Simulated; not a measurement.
The same group exchange along the group F, Cl, I.

Program: an electronic-structure code. Geometries: PBE0-D4/def2-TZVP. ΔE: electronic, gas phase. CCSD(T)/CBS is the MP2 limit (def2-TZVPP, def2-QZVPP) plus CCSD(T) − MP2 in def2-TZVPP, frozen cores. This one scheme is used for every species. DFT in def2-TZVPP. Elements past krypton have def2 core potentials. For I, Te outer-core shells are correlated without core-valence functions, which leaves a few kJ/mol of doubt a bond. Each species was taken in one conformer, which may not be the lowest.

```
                                                reaction  PBE-D4 (kJ/mol)  PBE0-D4 (kJ/mol)
`FC[TeH]` + `C[SiH2]O` → `O[SiH2]C[TeH]` + fluoromethane               -7               -11
       `ClC[TeH]` + `C[SiH2]O` → `O[SiH2]C[TeH]` + `CCl`              -20               -22
         `[TeH]CI` + `C[SiH2]O` → `O[SiH2]C[TeH]` + `CI`              -17               -19
```

**Question.** Give the CCSD(T)/CBS values in the same order. (An estimate is asked.)

**Answer.** The calculation gave: -16, -22, -18 kJ/mol.

Largest T1 diagnostic: 0.011, for `FC[TeH]`.

Wall-clock times of runs on species here: PBE0-D4/def2-TZVP vibrational analysis (7 runs), 7.5 s to 2.1 min each. They ran on 2 to 4 threads of various AMD EPYC, Arm Neoverse and Intel Xeon processors (where recorded). Some shared hosts; development build.
